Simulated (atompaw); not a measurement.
**terbium (Tb): PAW (atompaw) pseudisation with PBE, scalar-relativistic reference atom.**

* Element: Tb (Z = 65)
* Generator: atompaw 4.2.0.5
* Type: PAW
* Functional: PBE
* Relativity: scalar-relativistic
* Frozen core: [Xe]
* Valence charge: 11
* Reference configuration: 4f9 5d0 6s1.5 6p0 (charge +0.5)
* Partial waves: 6s (bound): rc 2.55 bohr; 6s channel at 1.05 Ry: rc 2.55 bohr; 6p (bound, empty): rc 3.00 bohr; 6p channel at 1.35 Ry: rc 3.00 bohr; 5d (bound, empty): rc 3.00 bohr; 5d channel at 0.7 Ry: rc 2.90 bohr; 4f (bound): rc 1.35 bohr; 4f channel at 0.25 Ry: rc 1.35 bohr
* Local potential: bessel scheme, radius 2.80 bohr
* Core correction: smooth core density matched at 1.55 bohr
* Augmentation charge: besselshape compensation charge, radius 2.35 bohr; PAW radius 3.00 bohr; waves and projectors: custom rrkj gramschmidtortho

All-electron outer shells of the reference configuration (PBE, scalar-relativistic, ld1.x):

```tsv
shell	level (eV)	outermost node (bohr)	outermost maximum (bohr)
5s	-50.54	0.64	1.18
5p	-27.88	0.69	1.35
6s	-6.14	1.60	3.41
4f	-6.05	–	0.56
5d	-3.99	0.78	2.07
6p	-3.19	1.94	4.48
```

Question: Estimate the cutoffs (Ry, on a coarse ladder) from which the occupation-weighted sum of valence levels, in a spherical-Bessel basis at the reference potential, stays within 10 and 1 mRy of its value at 400 Ry.

Answer: 100 Ry and 160 Ry.

Question: Does the potential have ghost states?

Answer: Ghost states, extra bound levels that the all-electron valence spectrum of the same l lacks: s at -143.1 eV, p at -14.1 eV. A true bound ghost makes a file unfit for plane-wave use.

Question: Is the overlap operator S = 1 + Σ q|β⟩⟨β| positive definite (Bessel basis up to 400 Ry)?

Answer: Barely: its lowest eigenvalue is 0.002 (s channel).

Question: Which valence shell sets the plane-wave cutoff?

Answer: 4f: its level needs 100 Ry to come within 1 mRy, against 18 Ry for 6s.

Run time: the atompaw run behind this took 17 s of wall time on one thread (processor not recorded).
